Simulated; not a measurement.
Reaction (hydrogenolysis of a Ga–N bond): `N[CH2][Ga]([NH2])[OH]` + H₂ → `N[CH2][GaH][OH]` + NH₃

Calculated with an electronic-structure code (gas phase, PBE0-D4/def2-TZVP geometries, no zero-point term in ΔE). CCSD(T)/CBS is the MP2 limit (def2-TZVPP, def2-QZVPP) plus CCSD(T) − MP2 in def2-TZVPP, frozen cores. This one scheme is used for every species. For Ga outer-core shells are correlated without core-valence functions, which leaves a few kJ/mol of doubt a bond. Scalar relativity is left out up to krypton. One conformer a species, not always the lowest.

```csv
species,HF/CBS(def2) energy (Eh)
`N[CH2][Ga]([NH2])[OH]`,-2149.15137
H₂,-1.13356
`N[CH2][GaH][OH]`,-2094.05626
NH₃,-56.22485
```

(1) Work out ΔE.

Largest T1 diagnostic among the species: 0.013.

Results:

(1) ΔE = (-2094.05626) + (-56.22485) − (-2149.15137) − (-1.13356) = 0.00382 Eh = +2.4 kcal/mol. CCSD(T)/CBS gives +7.2 kcal/mol.

In def2-TZVPP, CCSD(T) changes the Hartree–Fock value by +4.1 kcal/mol (the triples alone add +0.8 kcal/mol) and MP2 changes it by +5.9 kcal/mol. The D4 term adds +1.8 kcal/mol with B3LYP and +1.0 kcal/mol with PBE0; it sums over pairs of atoms, weighted by their polarisabilities, and B3LYP, whose exchange is more repulsive, gets the larger term.

B3LYP here is the variant with VWN-RPA as its local correlation; programs differ in this.

Wall-clock times of runs on species here (2 to 12 atoms): PBE0-D4/def2-TZVPP single point (4 runs), 0.05 to 3.4 s each; CCSD(T)/def2-TZVPP single point (4 runs), 0.1 s to 3 min each. They ran on 2 to 4 threads of various AMD EPYC, Arm Neoverse and Intel Xeon processors (where recorded). Some hosts were shared, and the program was a development build.
